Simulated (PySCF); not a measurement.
PySCF job for dimethylsilyl(trimethyl)silane (C5H16Si2), SMILES [SiH]([Si](C)(C)C)(C)C, HF/def2-SVP. Geometry: B3LYP-D3(BJ)/def2-SVP. Other conformers were not sampled.

```python
import numpy as np
from pyscf import gto, scf, dft, lo
from pyscf.data import radii
from pyscf.prop.polarizability import rks as pol

mol = gto.M(
    atom='''
    Si    1.21565108   -0.20603485   -0.64546178
    C     2.06501058    1.48931828   -0.68800910
    C     2.19347919   -1.38751048    0.47050530
    Si   -0.98866595    0.01262620    0.14068224
    C    -1.97203378    1.18009332   -0.98130205
    C    -1.83762655   -1.68016587    0.19159677
    C    -0.93643972    0.73396206    1.89386087
    H     1.20598066   -0.76713321   -2.03747272
    H     3.10403614    1.40848333   -1.04722965
    H     2.08847062    1.93628796    0.31944473
    H     1.52922276    2.18528544   -1.35335442
    H     1.73393962   -2.38882872    0.48774431
    H     3.23407437   -1.49756955    0.12380361
    H     2.21933602   -1.01022422    1.50601879
    H    -1.50676305    2.17849648   -1.02189660
    H    -3.00404884    1.30369748   -0.61158462
    H    -2.02551603    0.79111721   -2.01107132
    H    -2.86777254   -1.59162293    0.57628436
    H    -1.29222368   -2.37908868    0.84655714
    H    -1.88886341   -2.13017589   -0.81312208
    H    -1.95483156    0.85302448    2.30096491
    H    -0.37486727    0.07759585    2.57859470
    H    -0.45230381    1.72419212    1.90332143
    ''',
    basis='def2-SVP',
    charge=0,
    spin=0,
    max_memory=1600,
    verbose=4,
)
mf = scf.RHF(mol).density_fit(auxbasis='def2-universal-jkfit')
mf.conv_tol = 1e-10
mf.max_cycle = 100
mf.kernel()
mf.analyze()

# [left out here: the lines that compute and print the populations, bond orders and multipoles]
```

Output:

```
PySCF version 2.14.0

[INPUT] verbose = 4
[INPUT] num. atoms = 23
[INPUT] num. electrons = 74
[INPUT] charge = 0
[INPUT] spin (= nelec alpha-beta = 2S) = 0
[INPUT] symmetry False subgroup None
[INPUT] Mole.unit = angstrom
[INPUT] Symbol           X                Y                Z      unit          X                Y                Z       unit  Magmom
[INPUT]  1 Si     1.215651080000  -0.206034850000  -0.645461780000 AA    2.297247604232  -0.389349438616  -1.219745988074 Bohr   0.0
[INPUT]  2 C      2.065010580000   1.489318280000  -0.688009100000 AA    3.902304440529   2.814403661508  -1.300148770208 Bohr   0.0
[INPUT]  3 C      2.193479190000  -1.387510480000   0.470505300000 AA    4.145074929033  -2.622014802164   0.889126157156 Bohr   0.0
[INPUT]  4 Si    -0.988665950000   0.012626200000   0.140682240000 AA   -1.868307874183   0.023860059994   0.265850904190 Bohr   0.0
[INPUT]  5 C     -1.972033780000   1.180093320000  -0.981302050000 AA   -3.726603752591   2.230053176229  -1.854392119974 Bohr   0.0
[INPUT]  6 C     -1.837626550000  -1.680165870000   0.191596770000 AA   -3.472610898729  -3.175053338142   0.362065421651 Bohr   0.0
[INPUT]  7 C     -0.936439720000   0.733962060000   1.893860870000 AA   -1.769614602964   1.386987279222   3.578878362331 Bohr   0.0
[INPUT]  8 H      1.205980660000  -0.767133210000  -2.037472720000 AA    2.278973158922  -1.449671667958  -3.850265427073 Bohr   0.0
[INPUT]  9 H      3.104036140000   1.408483330000  -1.047229650000 AA    5.865778185352   2.661647744715  -1.978977228024 Bohr   0.0
[INPUT] 10 H      2.088470620000   1.936287960000   0.319444730000 AA    3.946637491001   3.659053942693   0.603663051636 Bohr   0.0
[INPUT] 11 H      1.529222760000   2.185285440000  -1.353354420000 AA    2.889812199851   4.129590985600  -2.557469203270 Bohr   0.0
[INPUT] 12 H      1.733939620000  -2.388828720000   0.487744310000 AA    3.276670998332  -4.514232039295   0.921703164715 Bohr   0.0
[...]
MO #164 energy= 2.74952230005052   occ= 0
MO #165 energy= 2.76120749469213   occ= 0
MO #166 energy= 2.76461510703729   occ= 0
MO #167 energy= 2.76747197320788   occ= 0
MO #168 energy= 2.78538342423715   occ= 0
MO #169 energy= 2.79439943556691   occ= 0
MO #170 energy= 2.79578729047963   occ= 0
MO #171 energy= 2.7990992985172    occ= 0
MO #172 energy= 3.00664871488397   occ= 0
MO #173 energy= 3.02789233618683   occ= 0
MO #174 energy= 3.03293269756982   occ= 0
MO #175 energy= 3.03553312783216   occ= 0
MO #176 energy= 3.03573869563638   occ= 0
MO #177 energy= 3.27468937373718   occ= 0
MO #178 energy= 3.27734870226734   occ= 0
MO #179 energy= 3.27826888038841   occ= 0
MO #180 energy= 3.28058743516116   occ= 0
MO #181 energy= 3.28715154363799   occ= 0
MO #182 energy= 3.29145232141207   occ= 0
MO #183 energy= 3.30220088106333   occ= 0
MO #184 energy= 3.30318937371483   occ= 0
MO #185 energy= 3.30563094004069   occ= 0
MO #186 energy= 3.32288159950285   occ= 0
 ** Mulliken pop on meta-lowdin orthogonal AOs  **
 ** Mulliken pop  **
pop of  0 Si 1s           1.99999
pop of  0 Si 2s           1.99995
pop of  0 Si 3s           1.02149
pop of  0 Si 4s           0.00305
pop of  0 Si 2px          1.99998
pop of  0 Si 2py          1.99998
pop of  0 Si 2pz          1.99998
pop of  0 Si 3px          0.84543
pop of  0 Si 3py          0.68032
pop of  0 Si 3pz          0.77109
pop of  0 Si 4px          0.00616
pop of  0 Si 4py          0.00703
pop of  0 Si 4pz          0.00518
pop of  0 Si 3dxy         0.00915
pop of  0 Si 3dyz         0.00963
pop of  0 Si 3dz^2        0.01132
pop of  0 Si 3dxz         0.00783
pop of  0 Si 3dx2-y2      0.01367
pop of  1 C 1s            1.99996
pop of  1 C 2s            1.05492
pop of  1 C 3s            0.00204
pop of  1 C 2px           1.12681
pop of  1 C 2py           1.20794
pop of  1 C 2pz           1.09567
pop of  1 C 3px           0.00209
pop of  1 C 3py           0.00152
pop of  1 C 3pz           0.00180
pop of  1 C 3dxy          0.00106
pop of  1 C 3dyz          0.00102
pop of  1 C 3dz^2         0.00148
pop of  1 C 3dxz          0.00093
pop of  1 C 3dx2-y2       0.00107
pop of  2 C 1s            1.99996
pop of  2 C 2s            1.05492
pop of  2 C 3s            0.00204
pop of  2 C 2px           1.13566
pop of  2 C 2py           1.15029
pop of  2 C 2pz           1.14446
pop of  2 C 3px           0.00211
pop of  2 C 3py           0.00184
pop of  2 C 3pz           0.00147
pop of  2 C 3dxy          0.00116
pop of  2 C 3dyz          0.00105
pop of  2 C 3dz^2         0.00135
pop of  2 C 3dxz          0.00081
pop of  2 C 3dx2-y2       0.00119
pop of  3 Si 1s           1.99999
pop of  3 Si 2s           1.99994
pop of  3 Si 3s           0.98754
pop of  3 Si 4s           0.00306
pop of  3 Si 2px          1.99998
pop of  3 Si 2py          1.99998
pop of  3 Si 2pz          1.99998
pop of  3 Si 3px          0.82174
pop of  3 Si 3py          0.66990
pop of  3 Si 3pz          0.68752
pop of  3 Si 4px          0.00460
pop of  3 Si 4py          0.00560
pop of  3 Si 4pz          0.00555
pop of  3 Si 3dxy         0.00983
pop of  3 Si 3dyz         0.01110
pop of  3 Si 3dz^2        0.01304
pop of  3 Si 3dxz         0.00926
pop of  3 Si 3dx2-y2      0.01422
pop of  4 C 1s            1.99996
pop of  4 C 2s            1.05622
pop of  4 C 3s            0.00205
pop of  4 C 2px           1.13562
pop of  4 C 2py           1.15099
pop of  4 C 2pz           1.14837
pop of  4 C 3px           0.00214
pop of  4 C 3py           0.00180
pop of  4 C 3pz           0.00172
pop of  4 C 3dxy          0.00116
pop of  4 C 3dyz          0.00106
pop of  4 C 3dz^2         0.00130
pop of  4 C 3dxz          0.00087
pop of  4 C 3dx2-y2       0.00114
pop of  5 C 1s            1.99996
pop of  5 C 2s            1.05623
pop of  5 C 3s            0.00205
pop of  5 C 2px           1.12559
pop of  5 C 2py           1.21299
pop of  5 C 2pz           1.09642
pop of  5 C 3px           0.00215
pop of  5 C 3py           0.00158
pop of  5 C 3pz           0.00192
pop of  5 C 3dxy          0.00105
pop of  5 C 3dyz          0.00103
pop of  5 C 3dz^2         0.00144
pop of  5 C 3dxz          0.00099
pop of  5 C 3dx2-y2       0.00102
pop of  6 C 1s            1.99996
pop of  6 C 2s            1.05674
pop of  6 C 3s            0.00209
pop of  6 C 2px           1.09701
pop of  6 C 2py           1.11586
pop of  6 C 2pz           1.22232
pop of  6 C 3px           0.00204
pop of  6 C 3py           0.00193
pop of  6 C 3pz           0.00183
pop of  6 C 3dxy          0.00127
pop of  6 C 3dyz          0.00099
pop of  6 C 3dz^2         0.00118
pop of  6 C 3dxz          0.00076
pop of  6 C 3dx2-y2       0.00130
pop of  7 H 1s            1.15198
pop of  7 H 2s            0.00194
pop of  7 H 2px           0.00005
pop of  7 H 2py           0.00063
pop of  7 H 2pz           0.00340
pop of  8 H 1s            0.90254
pop of  8 H 2s            0.00713
pop of  8 H 2px           0.00142
pop of  8 H 2py           0.00008
pop of  8 H 2pz           0.00018
pop of  9 H 1s            0.90628
pop of  9 H 2s            0.00658
pop of  9 H 2px           0.00005
pop of  9 H 2py           0.00044
pop of  9 H 2pz           0.00125
pop of  10 H 1s           0.90278
pop of  10 H 2s           0.00667
pop of  10 H 2px          0.00032
pop of  10 H 2py          0.00081
pop of  10 H 2pz          0.00059
pop of  11 H 1s           0.90273
pop of  11 H 2s           0.00667
pop of  11 H 2px          0.00024
pop of  11 H 2py          0.00143
pop of  11 H 2pz          0.00005
pop of  12 H 1s           0.90254
pop of  12 H 2s           0.00713
pop of  12 H 2px          0.00144
pop of  12 H 2py          0.00008
pop of  12 H 2pz          0.00016
pop of  13 H 1s           0.90632
pop of  13 H 2s           0.00658
pop of  13 H 2px          0.00005
pop of  13 H 2py          0.00018
pop of  13 H 2pz          0.00149
pop of  14 H 1s           0.90530
pop of  14 H 2s           0.00657
pop of  14 H 2px          0.00025
pop of  14 H 2py          0.00141
pop of  14 H 2pz          0.00006
pop of  15 H 1s           0.90591
pop of  15 H 2s           0.00707
pop of  15 H 2px          0.00143
pop of  15 H 2py          0.00009
pop of  15 H 2pz          0.00017
pop of  16 H 1s           0.90334
pop of  16 H 2s           0.00676
pop of  16 H 2px          0.00006
pop of  16 H 2py          0.00019
pop of  16 H 2pz          0.00147
pop of  17 H 1s           0.90590
pop of  17 H 2s           0.00708
pop of  17 H 2px          0.00141
pop of  17 H 2py          0.00008
pop of  17 H 2pz          0.00020
pop of  18 H 1s           0.90528
pop of  18 H 2s           0.00657
pop of  18 H 2px          0.00034
pop of  18 H 2py          0.00083
pop of  18 H 2pz          0.00055
pop of  19 H 1s           0.90338
pop of  19 H 2s           0.00675
pop of  19 H 2px          0.00005
pop of  19 H 2py          0.00043
pop of  19 H 2pz          0.00124
pop of  20 H 1s           0.90566
pop of  20 H 2s           0.00704
pop of  20 H 2px          0.00125
pop of  20 H 2py          0.00006
pop of  20 H 2pz          0.00038
pop of  21 H 1s           0.90598
pop of  21 H 2s           0.00654
pop of  21 H 2px          0.00039
pop of  21 H 2py          0.00051
pop of  21 H 2pz          0.00083
pop of  22 H 1s           0.90594
pop of  22 H 2s           0.00654
pop of  22 H 2px          0.00029
pop of  22 H 2py          0.00132
pop of  22 H 2pz          0.00011
 [note: PySCF takes these on meta-Lowdin orbitals]
 ** Mulliken atomic charges  **
charge of    0Si =      0.60877
charge of    1C =     -0.49832
charge of    2C =     -0.49832
charge of    3Si =      0.75718
charge of    4C =     -0.50439
charge of    5C =     -0.50440
charge of    6C =     -0.50529
charge of    7H =     -0.15801
charge of    8H =      0.08865
charge of    9H =      0.08541
charge of   10H =      0.08883
charge of   11H =      0.08887
charge of   12H =      0.08865
charge of   13H =      0.08537
charge of   14H =      0.08641
charge of   15H =      0.08533
charge of   16H =      0.08818
charge of   17H =      0.08534
charge of   18H =      0.08643
charge of   19H =      0.08815
charge of   20H =      0.08561
charge of   21H =      0.08575
charge of   22H =      0.08579
Dipole moment(X, Y, Z, Debye): -0.14566,  0.18269,  0.47059
Mulliken charges [ 0.5711 -0.3863 -0.3863  0.5878 -0.3692 -0.3693 -0.3735 -0.1458  0.0626
  0.0562  0.0599  0.06    0.0626  0.0561  0.056   0.057   0.0591  0.057
  0.0561  0.059   0.0584  0.0559  0.056 ] spin [0. 0. 0. 0. 0. 0. 0. 0. 0. 0. 0. 0. 0. 0. 0. 0. 0. 0. 0. 0. 0. 0. 0.]
lowdin charges [ 0.4837 -0.2553 -0.2553  0.5395 -0.2527 -0.2527 -0.2526 -0.1339  0.0262
  0.0243  0.0259  0.026   0.0262  0.0243  0.0247  0.0251  0.0264  0.0251
  0.0247  0.0264  0.0251  0.0244  0.0244] spin [0. 0. 0. 0. 0. 0. 0. 0. 0. 0. 0. 0. 0. 0. 0. 0. 0. 0. 0. 0. 0. 0. 0.]
meta_lowdin charges [ 0.6088 -0.4983 -0.4983  0.7572 -0.5044 -0.5044 -0.5053 -0.158   0.0887
  0.0854  0.0888  0.0889  0.0887  0.0854  0.0864  0.0853  0.0882  0.0853
  0.0864  0.0881  0.0856  0.0858  0.0858] spin [0. 0. 0. 0. 0. 0. 0. 0. 0. 0. 0. 0. 0. 0. 0. 0. 0. 0. 0. 0. 0. 0. 0.]
IAO charges [ 0.7296 -0.6541 -0.6541  0.8957 -0.6583 -0.6583 -0.6587 -0.1811  0.1248
  0.1207  0.1246  0.1246  0.1248  0.1207  0.122   0.1213  0.1242  0.1213
  0.122   0.1241  0.1216  0.1212  0.1213] spin [0. 0. 0. 0. 0. 0. 0. 0. 0. 0. 0. 0. 0. 0. 0. 0. 0. 0. 0. 0. 0. 0. 0.]
bond order Si1-C2: Mayer 0.960, Wiberg (Lowdin) 0.998
bond order Si1-C3: Mayer 0.960, Wiberg (Lowdin) 0.998
bond order Si1-Si4: Mayer 0.999, Wiberg (Lowdin) 0.946
bond order Si4-C5: Mayer 0.977, Wiberg (Lowdin) 0.988
bond order Si4-C6: Mayer 0.977, Wiberg (Lowdin) 0.988
bond order Si4-C7: Mayer 0.970, Wiberg (Lowdin) 0.985
bond order Si1-H8: Mayer 0.962, Wiberg (Lowdin) 0.950
bond order C2-H9: Mayer 0.973, Wiberg (Lowdin) 0.975
bond order C2-H10: Mayer 0.968, Wiberg (Lowdin) 0.977
bond order C2-H11: Mayer 0.973, Wiberg (Lowdin) 0.976
bond order C3-H12: Mayer 0.973, Wiberg (Lowdin) 0.976
bond order C3-H13: Mayer 0.973, Wiberg (Lowdin) 0.975
bond order C3-H14: Mayer 0.968, Wiberg (Lowdin) 0.977
bond order C5-H15: Mayer 0.969, Wiberg (Lowdin) 0.975
bond order C5-H16: Mayer 0.968, Wiberg (Lowdin) 0.974
bond order C5-H17: Mayer 0.969, Wiberg (Lowdin) 0.975
bond order C6-H18: Mayer 0.968, Wiberg (Lowdin) 0.974
bond order C6-H19: Mayer 0.969, Wiberg (Lowdin) 0.975
bond order C6-H20: Mayer 0.969, Wiberg (Lowdin) 0.975
bond order C7-H21: Mayer 0.969, Wiberg (Lowdin) 0.974
bond order C7-H22: Mayer 0.969, Wiberg (Lowdin) 0.975
bond order C7-H23: Mayer 0.969, Wiberg (Lowdin) 0.975
dipole / D [-0.1457  0.1827  0.4706] traceless quadrupole (Buckingham) / D A [[ 1.4449  0.2669  0.5025]
 [ 0.2669 -0.1822 -0.4861]
 [ 0.5025 -0.4861 -1.2627]]
ESP charges [ 0.6845 -0.6753 -0.6993  0.8402 -0.7041 -0.7295 -0.6423 -0.23    0.1664
  0.1386  0.129   0.1358  0.1732  0.1454  0.1385  0.165   0.1283  0.173
  0.1466  0.1314  0.1423  0.1208  0.1215]
Isotropic polarizability 99.789283665
Polarizability anisotropy 10.5653741319
 [note: both in bohr^3; PySCF takes this anisotropy from the diagonal elements only. The off-diagonal ones (xy -0.370, xz -1.787, yz -1.675) make the full, rotation-invariant anisotropy larger]
```

The run converged.
